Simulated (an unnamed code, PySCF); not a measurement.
Gas-phase reaction R1 + R2 → P1, each structure at its B3LYP-D3(BJ)/def2-SVP stationary point, reached from a drawn start (curvature not checked).
R1: H6O7Si2 (SMILES O[Si](O)(O)O[Si](O)(O)O), charge 0, multiplicity 1.
P1, FH11O9Si2 (SMILES F.O.O.O[Si](O)(O)O[Si](O)(O)O) (charge 0, multiplicity 1):
```xyz
23

O      1.896     0.854     0.364
Si     0.279     0.564     0.113
O     -0.083     0.148    -1.431
O     -0.059    -0.618     1.233
O     -0.663     1.883     0.431
Si    -2.309     1.807     0.231
O     -2.648     1.542    -1.356
O     -2.704     0.523     1.223
O     -3.108     3.139     0.752
H      2.326     1.456    -0.255
H      0.354    -0.691    -1.770
H     -0.992    -0.570     1.515
H     -1.950     1.014    -1.787
H     -3.637     0.288     1.291
H     -3.232     3.842     0.103
F      2.588    -2.991    -0.157
H      2.571    -2.421     0.655
O      1.210    -1.994    -2.149
H      1.626    -2.448    -1.375
H      1.959    -1.809    -2.732
O      2.439    -1.499     1.780
H      2.668    -0.616     1.435
H      1.468    -1.403     1.887
```
R2, FH5O2 (SMILES F.O.O) (charge 0, multiplicity 1):
```xyz
8

F      0.33999    -1.43370    -0.91016
H     -0.47127    -0.96411    -0.66159
O      1.15025     0.67138     0.57269
H      1.21356    -0.10591    -0.02091
H      1.46016     0.33945     1.42684
O     -1.39836     0.14630    -0.04756
H     -1.68547     0.77173    -0.72786
H     -0.60896     0.57486     0.36835
```

P less R. No zero-point or thermal terms. One arrangement of each flexible species, with no search for the lowest. No counterpoise correction.

Correlated levels freeze the cores.

Run with the unnamed code (Gaussian basis) for Hartree–Fock, density functionals and correlated methods; PySCF for the D3/D4 terms. No computed number here is a measurement.

```csv
level,reaction energy (kcal/mol)
PBE/def2-TZVPP,-15.84
PBE-D4/def2-TZVPP,-18.51
BLYP/def2-TZVPP,-12.05
BLYP-D3(BJ)/def2-TZVPP,-17.85
B3LYP-D4/def2-TZVPP,-16.87
MP2/cc-pV(D+d)Z,-22.34
SCS-MP2/cc-pV(D+d)Z,-20.23
SCS-MP2/cc-pV(T+d)Z,-14.99
CCSD(T)/cc-pV(D+d)Z,…
```

### Question
What belongs in the gaps?

### Answer

- CCSD(T)/cc-pV(D+d)Z, reaction energy (kcal/mol): -21.64

The unnamed code is an electronic-structure program.
